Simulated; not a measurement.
C2H4BP (`C#CBP`). Charge 0, multiplicity 1. The structure was optimised at the PBE0-D4/def2-TZVP level. It is one conformer, not always the lowest.

```xyz
8

C    -2.209    0.387    0.330
C    -1.061    0.422   -0.048
B     0.373    0.458   -0.495
P     1.481   -1.045   -0.313
H    -3.223    0.363    0.658
H     0.792    1.397   -1.102
H     1.128   -1.538    0.962
H     2.718   -0.444    0.007
```

(1) What is the dipole moment at PBE/def2-TZVPP? (Best estimate.)

(2) And with r2SCAN, B3LYP, ωB97M-V? (Best estimate.)

(3) Give the Mulliken charges with PBE, r2SCAN, B3LYP in def2-TZVPP. (An estimate is asked.)

Results:

(1) The program gave: 0.92 D, with components (-0.33, -0.12, 0.85) D in this frame, pointing from negative to positive charge.

(2) The program gave: r2SCAN 0.96 D, B3LYP 0.92 D, ωB97M-V 0.95 D.

(3) The program gave:
| atom | PBE | r2SCAN | B3LYP |
| --- | --- | --- | --- |
| C1 | -0.11 | -0.08 | -0.04 |
| C2 | -0.12 | -0.18 | -0.24 |
| B3 | -0.01 | -0.02 | -0.01 |
| P4 | -0.10 | -0.02 | -0.09 |
| H5 | 0.22 | 0.24 | 0.26 |
| H6 | 0.03 | 0.02 | 0.04 |
| H7 | 0.05 | 0.03 | 0.04 |
| H8 | 0.05 | 0.02 | 0.03 |

B3LYP here is the variant with VWN-RPA as its local correlation; programs differ in this.

Wall times of runs on this molecule (8 atoms): PBE0-D4/def2-TZVPP single point, 2.5 s; B97M-V/def2-TZVPP single point, 9.5 s; wB97M-V/def2-TZVPP single point, 11 s; PBE0-D4/def2-TZVP relaxation, 21 s; PBE0-D4/def2-TZVP vibrational analysis, 94 s. They ran on 2 threads of Arm Neoverse V1. The hosts were shared, and the program was a development build.
